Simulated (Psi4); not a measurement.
ethyl methyl carbonate (C4H8O3), singlet, at a GFN2-xTB geometry.

Here is a job for Psi4.
```
memory 2 GB

molecule mol {
0 1
  C    -3.033521   -0.411638   -0.034809
  C    -1.770025    0.350314    0.316229
  O    -0.651619   -0.388281   -0.186657
  C     0.543142    0.144232    0.047121
  O     0.750808    1.169785    0.632152
  O     1.479415   -0.650622   -0.475858
  C     2.819482   -0.207936   -0.304952
  H    -3.010686   -1.399798    0.415705
  H    -3.899487    0.129935    0.334265
  H    -3.114096   -0.523906   -1.112223
  H    -1.766949    1.349051   -0.134229
  H    -1.660435    0.465920    1.400195
  H     3.443923   -0.972258   -0.759591
  H     2.970010    0.754233   -0.798475
  H     3.054417   -0.100063    0.755720
}

set basis 6-31g
set reference rks

energy('wb97x')
print_variables()
```

**Question.** Predict the dipole moment from Psi4 with WB97X/6-31G.

**Answer.** 0.18 D

**Question.** What is the computed total energy (WB97X/6-31G)?

**Answer.** -382.686531 Ha

**Question.** Estimate the number of basis functions that WB97X/6-31G returns for this input.

**Answer.** 79

**Question.** What nuclear repulsion energy does WB97X/6-31G give?

**Answer.** 320.9277 Eh
